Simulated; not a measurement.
The europium ion Eu4+, 59 electrons, occupied as [Xe] 4f5.

All-electron calculation, scalar-relativistic Kohn-Sham, PBE, spin-polarised, spherical densities, finite nucleus; open shells are filled with parallel spins first (spin-orbit coupling, left out, can overturn this in heavy ions); Fermi nuclear charge, rms radius 5.1115 fm. Program: a radial shooting solver on a logarithmic mesh with Libxc functionals.

Energy parts (Ry):
part                       energy
total                 -21680.7715
kinetic                23225.2289
electron-nucleus      -52620.1728
Hartree                 8194.9250
exchange-correlation    -480.7527

Orbitals (lengths in bohr, moments of r in powers of bohr; r(max) is where P^2 peaks):
orbital  occ.  eigenvalue (Ry)   r(max)
1s up       1        -3558.378  0.01420
1s down     1        -3558.378  0.01420
2s up       1        -587.5990  0.08056
2s down     1        -587.5965  0.08056
2p up       3        -523.9786  0.06513
2p down     3        -523.9770  0.06513
3s up       1        -132.5111   0.2289
3s down     1        -132.3669   0.2288
3p up       3        -112.7081   0.2245
3p down     3        -112.5647   0.2244
3d up       5        -86.20139   0.1839
3d down     5        -86.09130   0.1838
4s up       1        -29.56654   0.5268
4s down     1        -29.22491   0.5267
4p up       3        -23.02527   0.5495
4p down     3        -22.68621   0.5493
4d up       5        -13.90171   0.5711
4d down     5        -13.56685   0.5708
4f up       5         -4.00073   0.5759
4f down     0         -3.69523   0.5777
5s up       1         -6.61920    1.199
5s down     1         -6.45354    1.210
5p up       3         -4.90714    1.337
5p down     3         -4.78397    1.353

The highest occupied level is 4f up at -54.433 eV. Summed over all electrons, <r^2> = 32.43 bohr^2, which gives a Langevin (diamagnetic) susceptibility term of -25.7 x 10^-6 cm^3/mol. The spin density at the nucleus is 1.07 e/bohr^3 (1s 0.01, 2s -0.65, 3s -11.95, 4s 1.72, 5s 11.94).

Timing: the run behind this needed 0.26 s of wall time on one thread (processor not recorded).
